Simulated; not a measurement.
Reactions of `C#[C][GaH][CH3]`.

Computed with an electronic-structure code on PBE0-D4/def2-TZVP structures; ΔE is electronic, products minus reactants. CCSD(T)/CBS adds triple-zeta CCSD(T) − MP2 to the extrapolated MP2 energy (def2 sets, frozen cores). This one scheme is used for every species, atoms too. Functionals use def2-TZVPP. Open shells (•) are unrestricted, without spin–orbit coupling. Spin–orbit coupling would lower the free atoms: a little for F. Bonds to Ga, Se are less sure, by a few kJ/mol each and by 10 to 20 or more in all where they break to atoms, as the def2 sets lack core-valence functions. Scalar relativity is left out up to krypton. One conformer a species, not always the lowest.

```tsv
reaction	MP2/CBS(def2) (kJ/mol)	r2SCAN-D4 (kJ/mol)	PBE-D4 (kJ/mol)	CCSD(T)/CBS(def2) (kJ/mol)
`C#[C][GaH][CH3]` + H₂S → `[CH3][GaH][SH]` + `C#C`	-62	-65	-65	-61
`C#[C][GaH][CH3]` → `C#[C][GaH2]` + `[CH2]` (triplet)	492	450	478	476
`C#[C][GaH][CH3]` + CH₃OH → `C[O][GaH][CH3]` + `C#C`	-23	-28	-26	-24
`C#[C][GaH][CH3]` + `NCF` → `[CH3][GaH][NH]CF` + `C#C`	-11	-7	-7	-10
`C#[C][GaH][CH3]` + H• → `C#[C][Ga][CH3]`• + H₂	-82	-107	-102	-94
`C#[C][GaH][CH3]` + H–F → `[CH3][GaH][F]` + `C#C`	-53	-68	-63	-55
`C#[C][GaH][CH3]` + H₂S → `C#[C][GaH][SH]` + CH₄	-116	-120	-116	-113
`C#[C][GaH][CH3]` + H₂Se → `C#C[SeH]` + `[CH3][GaH2]`	92	86	78	94
`C#[C][GaH][CH3]` + F• → `C#[C][Ga][CH3]`• + H–F	-256	-232	-253	-229
`C#[C][GaH][CH3]` + HCl → `C#[C][GaH][Cl]` + CH₄	-138	-143	-136	-135
```

Largest T1 diagnostic: 0.015, for `C#[C][Ga][CH3]`•.

Wall times of runs on species here (2 to 12 atoms): PBE-D4/def2-TZVPP single point (21 runs), 0.1 to 10 s each; r2SCAN-D4/def2-TZVPP single point (21 runs), 0.2 to 21 s each; PBE0-D4/def2-TZVP relaxation (21 runs), 0.15 s to 1.8 min each; PBE0-D4/def2-TZVP vibrational analysis (20 runs), 0.15 s to 4.9 min each. They ran on 2 to 4 threads of various AMD EPYC and Arm Neoverse processors (where recorded). Some hosts were shared, and the program was a development build.
